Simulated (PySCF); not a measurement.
Changes within a family of molecules, several properties at once.

PySCF, wB97X-D/def2-SVPD, density fitting, gas phase; each molecule at its own GFN2-xTB geometry, one conformer. Singlet excitations by full TDDFT with frozen cores and triplets by Tamm–Dancoff TDDFT. 

Torsions of the conformers computed, which needn't be the lowest (atom-mapped SMILES):
- `[F:1][CH:2]([F:3])[C:4]1=[CH:5][SiH2:6][C@H:7]1[Cl:8]`: F1–C2–C4–C5 116°
- `[CH3:1][CH2:2][C:3]1=[CH:4][SiH2:5][C@@H:6]1[Cl:7]`: C1–C2–C3–C4 -111°
- `[CH2:1]=[CH:2][CH2:3][C:4]1=[CH:5][SiH2:6][C@H:7]1[Cl:8]`: C1–C2–C3–C4 115°, C2–C3–C4–C5 115°
- `[Cl:1][CH2:2][C:3]1=[CH:4][SiH2:5][C@H:6]1[Cl:7]`: Cl1–C2–C3–C4 105°
- `[O:1]=[CH:2][C:3]1=[CH:4][SiH2:5][C@H:6]1[Cl:7]`: O1–C2–C3–C4 170°
- `[Cl:1][CH:2]([Cl:3])[C:4]1=[CH:5][SiH2:6][C@H:7]1[Cl:8]`: Cl1–C2–C4–C5 107°
- `[CH3:1][CH2:2][O:3][C:4]1=[CH:5][SiH2:6][C@H:7]1[Cl:8]`: C1–C2–O3–C4 -174°, C2–O3–C4–C5 180°
- `[N:1]#[C:2][CH2:3][C:4]1=[CH:5][SiH2:6][C@@H:7]1[Cl:8]`: C2–C3–C4–C5 -109°

Reference: `Cl[C@H]1C=C[SiH2]1`, with HOMO energy -9.52 eV, LUMO energy 1.10 eV, lowest singlet excitation 5.93 eV, lowest triplet excitation 4.45 eV, mean polarisability 72.6 au and dipole moment 2.33 D.

Changes against it:

```tsv
molecule	change	Δ HOMO energy (eV)	Δ LUMO energy (eV)	Δ lowest singlet excitation (eV)	Δ lowest triplet excitation (eV)	Δ mean polarisability (au)	Δ dipole moment (D)
CCC1=C[SiH2][C@@H]1Cl	H on C → C2H5	+0.13	+0.19	+0.11	-0.03	+24.5	-0.09
C=CCC1=C[SiH2][C@H]1Cl	H on C → allyl	+0.16	-0.05	+0.03	-0.05	+36.1	-0.14
N#CC1=C[SiH2][C@@H]1Cl	H on C → CN	-0.57	-1.53	-0.66	-0.75	+16.0	+2.71
ClCC1=C[SiH2][C@H]1Cl	H on C → CH2Cl	-0.17	-0.54	-0.14	-0.21	+26.2	+0.03
O=CC1=C[SiH2][C@H]1Cl	H on C → CHO	+0.02	-1.77	-2.40	-1.41	+15.3	+2.22
ClC(Cl)C1=C[SiH2][C@H]1Cl	H on C → CHCl2	-0.34	-0.81	-0.22	-0.22	+38.9	+0.01
CCOC1=C[SiH2][C@H]1Cl	H on C → OC2H5	+0.81	+0.36	+0.06	-0.27	+30.5	-0.74
N#CCC1=C[SiH2][C@@H]1Cl	H on C → CH2CN	-0.36	-0.45	-0.02	-0.04	+25.0	+1.51
```

Rows whose labels were lost:

```json
{"row": "P", "Δ HOMO energy (eV)": "-0.37", "Δ LUMO energy (eV)": "-0.55", "Δ lowest singlet excitation (eV)": "-0.12", "Δ lowest triplet excitation (eV)": "-0.09", "Δ mean polarisability (au)": "+12.8", "Δ dipole moment (D)": "+0.19"}
{"row": "Q", "Δ HOMO energy (eV)": "+0.26", "Δ LUMO energy (eV)": "-0.94", "Δ lowest singlet excitation (eV)": "-0.81", "Δ lowest triplet excitation (eV)": "-0.98", "Δ mean polarisability (au)": "+25.1", "Δ dipole moment (D)": "-0.14"}
{"row": "R", "Δ HOMO energy (eV)": "-0.29", "Δ LUMO energy (eV)": "-0.05", "Δ lowest singlet excitation (eV)": "+0.17", "Δ lowest triplet excitation (eV)": "+0.09", "Δ mean polarisability (au)": "+0.3", "Δ dipole moment (D)": "+0.56"}
```

Which row belongs to which of `C#CC1=C[SiH2][C@H]1Cl` (H on C → ethynyl), `FC(F)C1=C[SiH2][C@H]1Cl` (H on C → CHF2) and `FC1=C[SiH2][C@@H]1Cl` (H on C → F)?

P = `FC(F)C1=C[SiH2][C@H]1Cl`, Q = `C#CC1=C[SiH2][C@H]1Cl` and R = `FC1=C[SiH2][C@@H]1Cl`. P and Q are told apart most clearly by the mean polarisability (+12.8 against +25.1 au); P and R are told apart most clearly by the mean polarisability (+12.8 against +0.3 au); Q and R are told apart most clearly by the mean polarisability (+25.1 against +0.3 au).

Which row has the smallest HOMO–LUMO gap and which the largest, and does the HOMO or the LUMO shift more there?

Smallest, counted from the reference: `O=CC1=C[SiH2][C@H]1Cl`, -1.79 eV (HOMO +0.02, LUMO -1.77), the larger shift being that of the LUMO. Largest: R, +0.24 eV (HOMO -0.29, LUMO -0.05), the larger shift being that of the HOMO.

Fit a straight line for the change of the lowest singlet excitation against that of the lowest triplet excitation over the labelled rows, and test it on P, Q and R.

Over the 8 labelled rows the slope is 1.69 eV/eV, the intercept +0.23 eV, r = 0.96 and the standard error 0.24 eV. P: predicted +0.07, computed -0.12 eV; Q: predicted -1.43, computed -0.81 eV; R: predicted +0.38, computed +0.17 eV. The mean miss is 0.34 eV, against 0.42 eV for guessing the labelled rows' mean: the line helps only a little.

Timing: 12 timed runs behind this (TDDFT wB97X-D/def2-SVPD; inputs of 10 to 17 atoms) took 17 to 84 s of wall time each (median 46 s), on one thread of various Arm Neoverse and Intel Xeon processors. The hosts were shared with other jobs.
